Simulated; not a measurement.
Minus the highest occupied eigenvalue as an estimate of the ionisation energy, At80+ to At84+. The LB94 potential has the -1/r tail that LDA and GGA lack but no energy functional. All-electron calculation, non-relativistic Kohn-Sham, LB94 model potential, spin-polarised, spherical densities, point nucleus; open shells are filled with parallel spins first (spin-orbit coupling, left out, can overturn this in heavy ions); relativity is left out, which matters for an element this heavy. Program: a radial shooting solver on a logarithmic mesh with Libxc functionals.

| species | configuration | HOMO | -e(HOMO) (eV) | <r> (bohr) | IE, NIST (eV) | kind |
|---|---|---|---|---|---|---|
| At80+ | [He] 2s2 2p1 | 2p up | 22774 | 0.0604 | 26090 | theory |
| At81+ | [He] 2s2 | 2s | 23303 | 0.0719 | 26730 | theory |
| At82+ | [He] 2s1 | 2s up | 23643 | 0.0716 | 27139.0 | theory |
| At83+ | [He] | 1s | 96662 | 0.0177 | 107930.0 | theory |
| At84+ | 1s1 | 1s up | 98099 | 0.0177 | 109887 | theory |

Reference values: NIST Atomic Spectra Database (exp. = measured, semi-emp. = semi-empirical, theory = theoretical value adopted there). Relativity is left out here, which matters for elements this heavy. Open shells are spherical and high-spin; term and fine-structure splittings are not resolved. For the highly charged ions the gap to NIST does not measure LB94 alone. Relativity, which these runs lack, binds the s electron of At84+ more strongly by about 12000 eV (Dirac minus Schroedinger energy of a one-electron ion with the same level; inner penetration adds to it), while NIST minus -e(HOMO) is 11788.4 eV. Steps in the NIST column where removal passes from j = l + 1/2 to j = l - 1/2 have no counterpart in these runs.

Timing: 5 timed runs behind this took 0.05 to 0.14 s of wall time each (median 0.1 s), on one thread (processor not recorded).
